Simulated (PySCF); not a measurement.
Spinor energies of Pu⁸⁴⁺ (plutonium, charge +84)

Start: [Ne]. Calculated with PySCF 2.14 in an uncontracted even-tempered set (16 s from 20 bohr⁻², ratio 2.6; 14 p from 26 bohr⁻², ratio 2.6; 6 d from 27 bohr⁻², ratio 2.8; 3 f from 540 bohr⁻², ratio 2.8): generalised Hartree-Fock with the X2C-1e Hamiltonian and a Gaussian nucleus; spin-orbit coupling (SO) screened by Boettger's factors.

```tsv
spinor shell	electrons	ε, screened SO (eV)	weight of nominal j (screened SO)	rms radius, screened SO (bohr)
1s1/2	2	-131432.1	1.000	0.0148
2s1/2	2	-31622.0	1.000	0.0590
2p1/2	2	-30912.4	1.000	0.0492
2p3/2	4	-26520.9	1.000	0.0585
```

| quantity | screened SO |
| --- | --- |
| E (hartree) | -19096.10385 |
| M_J | 0 |
| ⟨J²⟩ | 0.000 |
| ⟨L²⟩ | 0.107 |
| ⟨S²⟩ | 0.107 |

Breit and QED terms are absent; they matter most for the inner s and p1/2 levels.

Densities and radii are taken from the X2C orbitals without a picture-change correction, which distorts them close to the nucleus.
